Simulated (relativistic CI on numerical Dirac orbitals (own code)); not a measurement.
# What each ingredient does to the levels of Sg100+

Base calculation: Dirac-Coulomb-Breit CI, separate exchange-only KLI orbitals for each configuration, QED by a radiative potential, unscaled Slater integrals.

Configuration list (outside the closed core 1s2): 2s2 2p2, 2s 2p3, 2p4, 2s2 2p 3s, 2s2 2p 3p, 2s2 2p 3d, 2p3 3s, 2p3 3p, 2s 2p2 3s, 2p3 3d, 2s 2p2 3p, 2s2 2p 4s, 2s 2p2 3d, 2s2 2p 4p, 2s2 2p 4d, 2s2 2p 4f, 2s2 3s2, 2s2 3s 3p, 2s2 3s 3d, 2s2 2p 5s, 2s2 3p2, 2s2 2p 5p, 2s2 2p 5d, 2s2 2p 5f, 2s2 2p 5g, 2s2 3p 3d, 2s2 3d2, 2s 2p 3s2, 2s 2p2 4s, 2s 2p2 4p, 2s 2p 3s 3p, 2s 2p2 4d, 2s 2p2 4f, 2s 2p 3s 3d, 2s 2p 3p2, 2s 2p 3p 3d. Levels of other configurations are missing.

Variants: (1) Breit term removed. Shifts of the energy above 2s2 2p2 3P_0, in eV, for the lowest level and the first level of each name with at least 55 % of one term (blank where a level changes its place among those of its configuration and J or its character, or is not in the variant):

```
          Level     Base    Δ(1)
   2s2 2p2 3P_0      0.0     0.0
   2s2 2p2 3P_1   8276.1   +99.2
   2s2 2p2 1D_2   8287.9  +124.4
   2s2 2p2 3P_2  16662.1  +194.8
   2s2 2p2 1S_0  16772.6  +166.0
   2s 2p3 3D°_3  17122.9  +170.8
   2s 2p3 3P°_0  17262.4   +99.9
   2s 2p3 1D°_2  17296.6  +143.9
   2s 2p3 3P°_1  17304.3  +122.4
       2p4 3P_2  17883.6   +56.0
       2p4 1S_0  17995.9   +27.0
2s2 2p 3s 3P°_0  25930.6  +138.1
2s2 2p 3s 3P°_1  25932.9  +144.6
 2s2 2p 3p 3D_1  26079.0  +127.2
 2s2 2p 3p 3P_0  26185.8  +112.7
       2p4 3P_1  26226.8  +134.6
       2p4 1D_2  26238.7  +159.7
 2s 2p2 3s 3P_0  26536.9   +54.4
2s2 2p 3d 3F°_2  28666.7  +152.8
2s2 2p 3s 3P°_2  34355.7  +228.2
2s2 2p 3s 1P°_1  34371.8  +226.6
2s2 2p 4s 3P°_0  34692.5  +152.1
```

At this charge energies of transitions that change n are usually good to better than 1 %, and those within a shell (Δn = 0) to a few per cent.

Ionisation energy from the two ground configurations alone: base 44910.5 eV; Breit term removed 45075.3 eV. The NIST ASD value (theoretical) is 44900 eV.

LS names give the leading component of a level, which can be under half, so a name can repeat, a term be missing and a line seem to break the LS rules.

Timing: of two timed runs behind this, the shorter took 1.2 s of wall time and the longer 4.2 s, on one thread (processor not recorded).
